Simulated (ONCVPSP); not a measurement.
Plane-wave convergence, ONCV potential for plutonium (Pu)

- Element: Pu (Z = 94)
- Generator: ONCVPSP 4.0.1
- Type: optimised norm-conserving Vanderbilt (ONCV)
- Functional: PBE
- Relativity: scalar-relativistic
- Frozen core: [Xe] 4f14 5d10
- Valence charge: 16
- Reference configuration: 5f6 6s2 6p6 7s1 7p1
- Partial waves: 6s+7s: rc 2.25 bohr, ncon 3, nbas 8, qcut 5.4 1/bohr, 2 projectors; 6p+7p: rc 2.35 bohr, ncon 4, nbas 8, qcut 4.6 1/bohr, 2 projectors; d scattering state at 0.1 Ha: rc 2.20 bohr, ncon 3, nbas 7, qcut 4.9 1/bohr, 2 projectors, debl 2 Ha; 5f: rc 1.10 bohr, ncon 4, nbas 9, qcut 9.2 1/bohr, 2 projectors, debl 1.8 Ha
- Local potential: polynomial inside 0.80 bohr (lpopt 5, dvloc0 0 Ha)
- Core correction: polynomial model core, fcfact 0.45

In the d channel the program set the typed energies aside and used 0.050, 2.050 Ha.

Q: For each optimised wave give the share of its norm inside rc, the residual kinetic energy above qcut (Ha) and the cutoffs (Ha) for errors of 10, 1, 0.1 and 0.01 mHa per electron.

A:

```json
{"wave": "6s", "norm inside rc": "0.952", "residual KE": "1.9e-06", "10 mHa": "7.3", "1 mHa": "10.0", "0.1 mHa": "11.8", "0.01 mHa": "13.6"}
{"wave": "7s", "norm inside rc": "0.067", "residual KE": "1.8e-06", "10 mHa": "5.5", "1 mHa": "9.2", "0.1 mHa": "11.5", "0.01 mHa": "13.5"}
{"wave": "6p", "norm inside rc": "0.842", "residual KE": "8.7e-05", "10 mHa": "3.7", "1 mHa": "7.1", "0.1 mHa": "10.7", "0.01 mHa": "34.5"}
{"wave": "7p", "norm inside rc": "0.027", "residual KE": "1.8e-05", "10 mHa": "2.5", "1 mHa": "3.9", "0.1 mHa": "8.4", "0.01 mHa": "12.0"}
{"wave": "d projector 1", "norm inside rc": "0.051", "residual KE": "2.5e-06", "10 mHa": "2.5", "1 mHa": "4.0", "0.1 mHa": "5.5", "0.01 mHa": "10.3"}
{"wave": "d projector 2", "norm inside rc": "0.126", "residual KE": "1.1e-04", "10 mHa": "5.2", "1 mHa": "6.9", "0.1 mHa": "12.2", "0.01 mHa": "28.4"}
{"wave": "5f", "norm inside rc": "0.392", "residual KE": "1.8e-02", "10 mHa": "47.0", "1 mHa": "244.0", "0.1 mHa": "289.8", "0.01 mHa": "373.7"}
{"wave": "f projector 2", "norm inside rc": "0.127", "residual KE": "1.2e-02", "10 mHa": "43.3", "1 mHa": "78.2", "0.1 mHa": "309.1", "0.01 mHa": "368.1"}
```

The occupied waves need 244 Ha and 290 Ha for 1 and 0.1 mHa. Note: ghosts flagged at negative energy: s at -680.7 eV, p at -365.3 eV, d at -116.5 eV; GHOST(+) flagged for s at 17.4 eV. A true bound ghost makes a file unfit for plane-wave use. 1 of 4 tests not solved or not reliable.

The ONCVPSP run behind this needed 7.7 s (wall time) on one thread (processor not recorded).
